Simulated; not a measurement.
`O/C=N/[SiH2]Cl` and `[CH3][GeH2]/[N]=C\O` differ in one atom or group (the configuration at the double bond changes too).

PBE0-D4/def2-TZVP geometries, multiplicity 1. Each molecule was computed in one conformer, which needn't be the lowest.

Scalar relativity is left out up to krypton.

```
                             property  `O/C=N/[SiH2]Cl`
    HOMO energy (PBE/def2-TZVPP) / eV             -6.74
  HOMO energy (B3LYP/def2-TZVPP) / eV             -7.92
HOMO–LUMO gap (B3LYP/def2-TZVPP) / eV              7.26
 HOMO–LUMO gap (PBE0/def2-TZVPP) / eV              7.76
  HOMO–LUMO gap (PBE/def2-TZVPP) / eV              5.26
  LUMO energy (B3LYP/def2-TZVPP) / eV             -0.66
```

(1) What does the change do to each property? (An estimate is asked.)

Results:

(1) The calculation gave: 
```json
{"property": "HOMO energy (PBE/def2-TZVPP) / eV", "`[CH3][GeH2]/[N]=C\\O`": "-5.94", "shift": "0.80"}
{"property": "HOMO energy (B3LYP/def2-TZVPP) / eV", "`[CH3][GeH2]/[N]=C\\O`": "-7.11", "shift": "0.81"}
{"property": "HOMO–LUMO gap (B3LYP/def2-TZVPP) / eV", "`[CH3][GeH2]/[N]=C\\O`": "7.00", "shift": "-0.26"}
{"property": "HOMO–LUMO gap (PBE0/def2-TZVPP) / eV", "`[CH3][GeH2]/[N]=C\\O`": "7.50", "shift": "-0.26"}
{"property": "HOMO–LUMO gap (PBE/def2-TZVPP) / eV", "`[CH3][GeH2]/[N]=C\\O`": "5.05", "shift": "-0.21"}
{"property": "LUMO energy (B3LYP/def2-TZVPP) / eV", "`[CH3][GeH2]/[N]=C\\O`": "-0.11", "shift": "0.55"}
```

With PBE0 the HOMO rises by 0.82 eV and the LUMO rises by 0.56 eV, so the gap narrows by about 0.26 eV. PBE moves the HOMO by 0.80 eV and ωB97M-V by 0.84 eV.

B3LYP here is the variant with VWN-RPA as its local correlation; programs differ in this.

Positive LUMOs are unbound, so they and the gaps depend on the basis.

Wall times of runs on species here (9 to 12 atoms): PBE0-D4/def2-TZVPP single point (2 runs), 2.3 to 3.9 s each; wB97M-V/def2-TZVPP single point (2 runs), 7.5 to 15 s each; PBE0-D4/def2-TZVP relaxation (2 runs), 24 to 45 s each. They ran on 4 threads of Arm Neoverse V1 or Intel Xeon Platinum 8375C. The hosts were shared with other jobs. The program was a development build.
